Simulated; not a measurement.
CoCNCl₅O²⁻, that is [Co(NCO)Cl5]3- with one electron fewer. Charge -2, multiplicity 2. Geometry PBE-D4/def2-SVP, that of the charge -3 singlet; atoms count from 1.

```xyz
9

Co    0.178   -0.071   -0.763
N    -0.251    0.099    1.091
C    -0.522    0.210    2.245
O    -0.803    0.323    3.449
Cl    0.708   -0.282   -3.056
Cl   -0.027    2.282   -1.004
Cl    0.373   -2.421   -0.479
Cl   -2.133   -0.323   -1.251
Cl    2.479    0.183   -0.232
```

A multiply charged anion in the gas phase is held together partly by the finite basis. Removing one electron lowers the energy by 2.80 eV at PBE0-D4/def2-TZVPD, so it isn't bound. The charge -2 doublet is spin-contaminated (final ⟨S²⟩ up to 1.32, 0.75 for a pure state).

**Question.** Estimate the Mulliken populations from the PBE0/def2-TZVPD orbitals of the program.

**Answer.** 
```csv
atom,charge (e),spin (α − β),d electrons
Co1,0.23,1.98,7.29
N2,0.03,-0.05,–
C3,0.43,0.00,–
O4,-0.62,0.02,–
Cl5,-0.43,-0.23,–
Cl6,-0.41,-0.18,–
Cl7,-0.41,-0.18,–
Cl8,-0.41,-0.18,–
Cl9,-0.41,-0.18,–
```
Mulliken values and Mayer orders depend strongly on the basis. With diffuse functions, as here, like atoms can get unlike values, and bond orders can come out too low or too high.

**Question.** Where does the spin sit?

**Answer.** Summed by element: Co 1.98, N -0.05, C 0.00, O 0.02, Cl -0.96, of 1 unpaired in all. Largest on single atoms: Co1 1.98, Cl5 -0.23, Cl8 -0.18.

**Question.** And the Mayer bond orders between bonded heavy atoms (over 0.3)?

**Answer.** Co1–N2 0.99 (1.91 Å); Co1–Cl5 0.58 (2.36 Å); Co1–Cl6 0.68 (2.37 Å); Co1–Cl7 0.69 (2.38 Å); Co1–Cl8 0.69 (2.37 Å); Co1–Cl9 0.68 (2.38 Å); N2–C3 1.98 (1.19 Å); C3–O4 1.39 (1.24 Å). Values over 0.3 also appear between atoms too far apart for a bond (N2–O4 0.34 at 2.43 Å); they arise where an orbital or an unpaired electron spreads over both atoms.
